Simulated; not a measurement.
C6H5O, doublet (typed; the unrestricted solution is spin-contaminated), geometry from GFN2-xTB; HF/3-21G run with an electronic-structure code.

Starting point, a job that works:

The input:
Input:
```yaml
crystal:
  periodic: [false, false, false]
  atoms:
    - {symbol: O, position_ang: [2.13249597, -0.62952145, -0.16985326]}
    - {symbol: C, position_ang: [0.83160489, -0.23265289, -0.06594412]}
    - {symbol: C, position_ang: [-0.14658244, -1.22184354, -0.01721182]}
    - {symbol: C, position_ang: [-1.48548931, -0.86407173, 0.08857630]}
    - {symbol: C, position_ang: [-1.78082452, 0.46705683, 0.14050345]}
    - {symbol: C, position_ang: [-0.86119736, 1.47150961, 0.09638923]}
    - {symbol: C, position_ang: [0.48008417, 1.11093511, -0.00963603]}
    - {symbol: H, position_ang: [2.70905159, 0.14346081, -0.19423964]}
    - {symbol: H, position_ang: [0.15161665, -2.25760011, -0.06260338]}
    - {symbol: H, position_ang: [-2.24983605, -1.62469880, 0.12693654]}
    - {symbol: H, position_ang: [-1.14130850, 2.51284258, 0.14058933]}
    - {symbol: H, position_ang: [1.24493594, 1.87656677, -0.04791881]}
basis:
  gaussian:
    orbitals: 3-21G.json
hamiltonian:
  xc: hf
magnetization: {spin_polarized: true, initial_magnetization: 1}
```
The basis file holds 3-21G in the JSON format of the Basis Set Exchange.

It converges to -303.21933 Eh.

Edit:
```diff
   xc: hf
+total_charge: 1
 magnetization: {spin_polarized: true, initial_magnetization: 1}
```

Q: What does the program do after this edit?

A: The charge was typed as 1. The program stops before any SCF cycle: `Error: a molecule whose nuclei and cores have a total charge of 49 cannot have a net charge of 1 together with 1 unpaired electrons`.

Edit:
```diff
   xc: hf
-magnetization: {spin_polarized: true, initial_magnetization: 1}
```

Q: Predict the outcome of the edited job.

A: The magnetization block was left out for an open shell. The run ends without an error, but with the result of another method (restricted open-shell): -303.20661 Eh against -303.21933 Eh for the correct input (7.98 kcal/mol). Signs: <S^2> 0.75 in place of 1.34.

Edit:
```diff
 magnetization: {spin_polarized: true, initial_magnetization: 1}
+accuracy: tight
```

Q: What does the program do after this edit?

A: accuracy has a value that isn't offered. The program stops before any SCF cycle: `Error: YAML parse error: error: line 22 column 1: unknown variant 'tight', expected one of low, medium, high`.

Edit:
```diff
   xc: hf
-magnetization: {spin_polarized: true, initial_magnetization: 1}
+magnetization: {spin_polarized: true, initial_magnetization: 3}
```

Q: Predict the outcome of the edited job.

A: 3 unpaired electrons were typed, another state of the same parity. The run ends without an error, but with the wrong result: -303.08721 Eh against -303.21933 Eh for the correct input (82.9 kcal/mol). Signs: <S^2> 4.10 in place of 1.34.
